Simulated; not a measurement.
W+, configuration [Xe] 4f14 5d4 6s1. All-electron calculation, scalar-relativistic Kohn-Sham, PBE, spin-polarised, spherical densities, point nucleus; open shells are filled with parallel spins first (spin-orbit coupling, left out, can overturn this in heavy ions). Program: a radial shooting solver on a logarithmic mesh with Libxc functionals.

Radial electron density D(r) = 4 pi r^2 rho(r):

r (bohr)  D(r) (e/bohr)  spin D(r)
0.00275           32.61    0.00162
0.003756          47.42    0.00227
0.005132          65.29    0.00291
0.007011          83.59    0.00325
0.009578          97.32    0.00281
0.01309           101.1    0.00111
0.01788           94.91   -0.00149
0.02442           89.74   -0.00241
0.03336           101.8    0.00421
0.04558           127.7     0.0269
0.06227           134.4     0.0748
0.08507           111.8      0.148
0.1162            108.5      0.193
0.1588            124.6     0.0938
0.2169            92.95    -0.0386
0.2963            63.48      0.173
0.4048            75.89      0.352
0.5487            58.43     0.0272
0.7496            28.24      0.210
1.024             16.72       1.41
1.399             9.550       2.41
1.911             4.055       2.34
2.611             1.660       1.48
3.567            0.5521      0.545
4.873           0.09801     0.0979
6.657          0.006603    0.00660
9.095         0.0001113   0.000111

D(r) has 4 maxima, at r = 0.0124, 0.0566, 0.158, 0.418 bohr, and minima at 0.0238, 0.102, 0.296 bohr, inside which lie 1.90, 11.10, 29.94 electrons.

Run time: the run behind this took 0.45 s of wall time on one thread (processor not recorded).
